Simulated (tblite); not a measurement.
F5Si2, charge +1, singlet, at a GFN2-xTB geometry (a state made from the parent by changing its charge); GFN1-xTB with ALPB(water) in tblite 0.6.0.

tblite was given this input:
```
$ tblite run mol.xyz --method gfn1 --charge 1 --spin 0 --alpb water --json tblite.json --no-restart

# file mol.xyz
7

F      2.04944693    -1.47235816     0.08534643
Si     1.23879677    -0.14197711     0.01205222
F      2.31472803     0.98550647    -0.04243989
Si    -1.08574000     0.11710819    -0.00831115
F     -1.60082631    -0.31880418     1.39506851
F     -1.37063872     1.62311147    -0.28422639
F     -1.63079822    -0.77877064    -1.15956810
```

Problem. Predict the main parts of the log of this tblite run.

Solution. 
```
xTB calculator
 | screened Coulomb repulsion
 | Coulomb electrostatics
 |  * isotropic Klopman-Ohno-Mataga-Nishimoto electrostatics
 |  * onsite third-order electrostatics
 | DFT-D3(BJ) dispersion correction
 | Interactions (3)
 | [1] alpb/gbsa reaction field model
 | [2] cds contribution to solvation
 | [3] empirical free energy shift and standard state/solvent correction

halogen bonding energy    0.0000000000000E+00 Eh
repulsion energy          9.1936297696434E-02 Eh
dispersion energy        -2.1609011360269E-03 Eh
interaction energy        6.5978733402070E-03 Eh
number of electrons       4.2000000000000E+01 e
integral cutoff           2.8146159136829E+01 bohr

------------------------------------------------------------
  cycle        total energy    energy error   density error
------------------------------------------------------------
      1     -28.65998997058  -2.8756363E+01   7.7859741E-01
      2     -29.23440373557  -5.7441376E-01   4.4999105E-01
      3     -29.27321134812  -3.8807613E-02   2.6801747E-01
      4     -29.33517694487  -6.1965597E-02   9.5562381E-02
      5     -29.36548112578  -3.0304181E-02   2.8082420E-02
      6     -29.36419533872   1.2857871E-03   2.7626676E-02
      7     -29.36717264939  -2.9773107E-03   8.8551846E-03
      8     -29.36747913133  -3.0648194E-04   1.5590641E-03
      9     -29.36748788869  -8.7573540E-06   2.8729311E-04
     10     -29.36748816847  -2.7978687E-07   6.7862482E-05
     11     -29.36748817371  -5.2358828E-09   5.4076280E-05
     12     -29.36748818477  -1.1059946E-08   6.0943565E-07
------------------------------------------------------------

electronic energy        -2.9463861454669E+01 Eh
total energy             -2.9367488184769E+01 Eh

Post processing:
 | Mayer-Wiberg bond orders

[Info] JSON dump of results written to 'tblite.json'
```
